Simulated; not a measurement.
Values are calculated unless marked as measured or tabulated.
Species: the uranium ion U39+. Configuration: [Kr] 4d10 4f7.

Code: a radial shooting solver on a logarithmic mesh with Libxc functionals. Model: non-relativistic Kohn-Sham, TPSS, spin-polarised, spherical densities, point nucleus; open shells are filled with parallel spins first (spin-orbit coupling, left out, can overturn this in heavy ions); meta-GGA in the generalised Kohn-Sham scheme; relativity is left out, which matters for an element this heavy.

Energy parts (hartree):
part                       energy
total                 -24817.4877
kinetic                24814.2424
electron-nucleus      -55861.1421
Hartree                 6605.0674
exchange-correlation    -375.6554

Orbitals (lengths in bohr, moments of r in powers of bohr; r(max) is where P^2 peaks):
orbital  occ.  eigenvalue (hartree)      <r^2>   r(max)
1s down     1             -3748.040  0.0003607  0.01091
1s up       1             -3748.039  0.0003607  0.01091
2s up       1             -694.6437   0.005539  0.05903
2s down     1             -694.6275   0.005538  0.05902
2p up       3             -673.6735   0.004068  0.04570
2p down     3             -673.6635   0.004068  0.04569
3s up       1             -214.7264    0.03306   0.1592
3s down     1             -214.2460    0.03298   0.1591
3p up       3             -204.5949    0.03015   0.1492
3p down     3             -204.1598    0.03007   0.1490
3d up       5             -185.7916    0.02281   0.1164
3d down     5             -185.4757    0.02273   0.1162
4s up       1             -89.38069     0.1366   0.3390
4s down     1             -88.91101     0.1372   0.3393
4p up       3             -84.68464     0.1354   0.3347
4p down     3             -84.20028     0.1360   0.3350
4d up       5             -76.08257     0.1296   0.3196
4d down     5             -75.55399     0.1305   0.3201
4f up       7             -64.66890     0.1106   0.2642
4f down     0             -64.02031     0.1118   0.2651

The highest occupied level is 4f up at -1759.7 eV. Summed over all electrons, <r^2> = 3.673 bohr^2, which gives a Langevin (diamagnetic) susceptibility term of -2.91 x 10^-6 cm^3/mol. Virial ratio -V/T = 2.00013. Spin moment in Bohr magnetons: 7. For comparison, the ionisation energy in NIST's Atomic Spectra Database is 1750 eV (theoretical). In exact Kohn-Sham theory the highest level is minus the ionisation energy; the functional's error, spin-orbit coupling or QED terms that a run lacks, the filling of open shells and the uncertainty of a tabulated value can all part the two. The density falls to 0.001 e/bohr^3 at r = 1.00 bohr. The electron density at the nucleus is 5.617e+05 e/bohr^3.

Cost: the calculation behind this took 0.17 s on one thread (processor not recorded).
